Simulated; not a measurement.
Reactions of C2H5BOS (`C=CSBO`).

Computed with an electronic-structure code on PBE0-D4/def2-TZVP structures; ΔE is electronic, products minus reactants. CBS: MP2 limit from def2 TZ/QZ plus the TZ coupled-cluster correction, frozen cores. This one scheme is used for every species. For Br outer-core shells are correlated without core-valence functions, which leaves a few kJ/mol of doubt a bond. Scalar relativity is left out up to krypton. One conformer a species, not always the lowest. Close contacts that the SMILES don't draw, and that count in the energies: S···B 2.14 Å in `BCSBO`.

(1) Order these by ΔE at CCSD(T)/CBS, lowest first. (An estimate is asked.)
A. `C=CSBO` + HBr → `C=CBr` + `OBS`
B. `C=CSBO` + `C[SiH2]O` → `C=CO[SiH2]C` + `OBS`
C. `C=CSBO` + `OCF` → `OBOCF` + `C=CS`
D. `C=CSBO` + `BCS` → `BCSBO` + `C=CS`

Largest T1 diagnostic: 0.014, for `BCSBO`.

Answers

(1) C (-60.4 kJ/mol), D (-35.8 kJ/mol), A (+7.3 kJ/mol), B (+17.6 kJ/mol).

Wall-clock times of runs on species here: PBE0-D4/def2-TZVP vibrational analysis (8 runs), 3.5 s to 2.1 min each. They ran on 2 to 4 threads of various AMD EPYC, Arm Neoverse and Intel Xeon processors (where recorded). Some shared hosts; development build.
